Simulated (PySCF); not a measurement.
Screening by computed properties: pick the candidate that meets the target.

Each SMILES stands for a single optimised conformer of the isolated species, non-relativistic unless stated. Electronic properties by PySCF.

Dipoles, sizes and rotational constants follow the conformer. The torsions of the flexible species, by atom-mapped SMILES:
- `[SiH3:1][NH:2][SiH2:3][CH2:4][CH:5]1[CH2:6][CH2:7]1`: Si1–N2–Si3–C4 -31°, N2–Si3–C4–C5 -178°, Si3–C4–C5–C6 153°
- `[N:1]#[C:2][CH2:3][CH2:4][Si@H:5]([NH2:6])[O:7][SiH3:8]`: C2–C3–C4–Si5 -59°, C3–C4–Si5–N6 78°, C4–Si5–O7–Si8 157°, H–N6–Si5–C4 -70°, H–N6–Si5–C4 67°
- `[CH3:1][CH2:2][C@@H:3]([SiH3:4])[C:5]#[C:6][SiH2:7][F:8]`: C1–C2–C3–Si4 176°
- `[CH2:1]=[C:2]=[C:3]=[CH:4][n:5]1[cH:6][cH:7][cH:8][cH:9]1`: C3–C4–N5–C6 180°
- `[Cl:1][CH:2]([Cl:3])[CH:4]1[CH2:5][CH2:6]1`: Cl1–C2–C4–C5 -85°
- `[CH3:1][N:2]([CH3:3])[SiH2:4][Si@H:5]([CH3:6])[SiH3:7]`: C1–N2–Si4–Si5 164°, N2–Si4–Si5–C6 -51°
- `[CH3:1][NH:2][CH2:3][Si@@H:4]([SiH3:5])[SiH2:6][CH3:7]`: C1–N2–C3–Si4 177°, N2–C3–Si4–Si5 -166°, C3–Si4–Si6–C7 -58°

(1) Wanted: HOMO energy below -7.3 eV (PBE0/pcSseg-1) and smallest rotational constant below 0.6 GHz (GFN2-xTB), at GFN2-xTB geometries. Which candidate meets both?
A. `N#CCC[Si@H](N)O[SiH3]`
B. `C=C=C=Cn1cccc1`
C. `C1C(C[SiH2]N[SiH3])C1`
D. `CC[C@@H]([SiH3])C#C[SiH2]F`
E. `[C-]#[N+]C(C)(C)C`

(2) Wanted: HOMO–LUMO gap between 6.2 eV and 9 eV (PBE0/pcSseg-1) and dipole moment below 1.6 D (PBE0/pcSseg-1), at GFN2-xTB geometries. Which candidate meets both?
A. `c1cccn1C=C=C=C`
B. `CN(C)[SiH2][Si@H](C)[SiH3]`
C. `[SiH3]N[SiH2]CC1CC1`
D. `ClC(Cl)C1CC1`
E. `[C-]#[N+]C(C)(C)C`
F. `[SiH3][Si@@H]([SiH2]C)CNC`

Answers

(1) D. Computed values:
| species | HOMO energy | smallest rotational constant |
| --- | --- | --- |
| [C-]#[N+]C(C)(C)C | -8.41 eV | 2.987 GHz |
| CC[C@@H]([SiH3])C#C[SiH2]F | -7.66 eV | 0.494 GHz |
| N#CCC[Si@H](N)O[SiH3] | -7.38 eV | 0.880 GHz |
| C1C(C[SiH2]N[SiH3])C1 | -7.15 eV | 0.651 GHz |
| C=C=C=Cn1cccc1 | -6.24 eV | 0.728 GHz |

(2) C. Computed values:
| species | HOMO–LUMO gap | dipole moment |
| --- | --- | --- |
| c1cccn1C=C=C=C | 4.54 eV | 0.62 D |
| CN(C)[SiH2][Si@H](C)[SiH3] | 6.02 eV | 1.53 D |
| [SiH3][Si@@H]([SiH2]C)CNC | 6.29 eV | 1.70 D |
| [SiH3]N[SiH2]CC1CC1 | 7.60 eV | 0.25 D |
| ClC(Cl)C1CC1 | 8.52 eV | 2.57 D |
| [C-]#[N+]C(C)(C)C | 9.52 eV | 3.92 D |

Timing: 8 timed runs behind this (PBE0/pcSseg-1 NMR shielding; inputs of 12 to 22 atoms) took 16 to 70 s of wall time each (median 56 s), on one thread of various Arm Neoverse and Intel Xeon processors (where recorded). Some hosts were shared with other jobs.
